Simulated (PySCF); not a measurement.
C7H13O (SMILES [CH2]CCCCC(C)=O), doublet, geometry from GFN2-xTB. Base run: B3LYP/STO-3G (PySCF).

Here is a job for PySCF.
```python
from pyscf import gto, scf, dft

mol = gto.M(
    atom='''
C     3.84016519    0.33256037   -0.31151433
C     2.43749255   -0.10884127   -0.38549862
C     1.63183957    0.26164836    0.86102737
C     0.21208150   -0.30107360    0.85446048
C    -0.68512220    0.34380852   -0.19934007
C    -2.09978234   -0.19375024   -0.15839939
C    -3.09016322    0.60520705   -0.97229341
O    -2.41546113   -1.17030678    0.47084186
H     4.30059689    0.53883924    0.63413799
H     4.44591491    0.36495280   -1.19571823
H     2.39297678   -1.20437979   -0.51155385
H     1.97171713    0.31068301   -1.28474942
H     2.15533664   -0.12505837    1.73773360
H     1.59379260    1.34967199    0.95302599
H     0.24067120   -1.37888374    0.68431084
H    -0.24116073   -0.14137707    1.83514581
H    -0.29833743    0.14494397   -1.20226131
H    -0.71272890    1.42821703   -0.07015787
H    -4.00136210    0.03248319   -1.12206026
H    -3.33716348    1.51336934   -0.42452018
H    -2.66563075    0.89163752   -1.93071999
''',
    basis='sto-3g',
    spin=1,
    verbose=4,
)

mf = dft.UKS(mol)
mf.xc = 'b3lyp'
mf.kernel()
mf.analyze()
```

The base run was repeated with changes; each row names its change, and settings that it needs were set with it.

```csv
change,ΔE vs base (mEh),fitting functions,dipole (D)
base,0.000,-,1.53
auxbasis = even-tempered beta=1.6,-10.591,651,1.54
auxbasis = default (with mf = mf.density_fit()),-2.279,836,1.53
"exchange = seminumerical (SGX) (with mf = sgx.sgx_fit(mf, auxbasis='def2-universal-jfit'); with mf.with_df.dfj = True)",-3.854,535,1.53
auxbasis = def2-universal-jfit,-2.676,535,1.53
auxbasis = cc-pvtz-ri,-2.228,1038,1.53
only_dfj = on; auxbasis = def2-universal-jfit,-3.843,535,1.53
auxbasis = cc-pvdz-jkfit,-0.413,859,1.53
auxbasis = cc-pvtz-jkfit,-0.322,1022,1.53
auxbasis = def2-universal-jkfit,-2.279,836,1.53
```

A fitting set is made for a task (jfit for Coulomb, jkfit for Coulomb and exchange, ri for correlation) and for a family of orbital bases.

Open shells are given as the SCF converged; they aren't shown to be the lowest states, and a large step between rows can be another state.
